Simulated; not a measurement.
This singlet lies 1.30 eV below the relaxed triplet at the level composite: frozen-core CCSD(T) with HF/cc-pVQZ and the correlation energy extrapolated as X^-3 from cc-pVTZ and cc-pVQZ, plus CCSDT(Q) minus CCSD(T) in cc-pVDZ.

Species: H$_{2}$NS, SMILES `[NH+]S` (lower singlet) (charge 1, multiplicity 1).

Problem. Give a relaxed geometry from PBE0-D3(BJ)/def2-TZVP.

Solution. This is not unique; one that fits is the end point of this relaxation, one of several conformers (outside a Z-matrix the atoms follow the SMILES, hydrogens last).
Bond lengths (Å): N1–S2 1.509, N1–H3 1.029, S2–H4 1.380. Angles (°): S2–N1–H3 119.4, N1–S2–H4 106.7. The ion is planar, with H3 and H4 cis across the N–S bond.
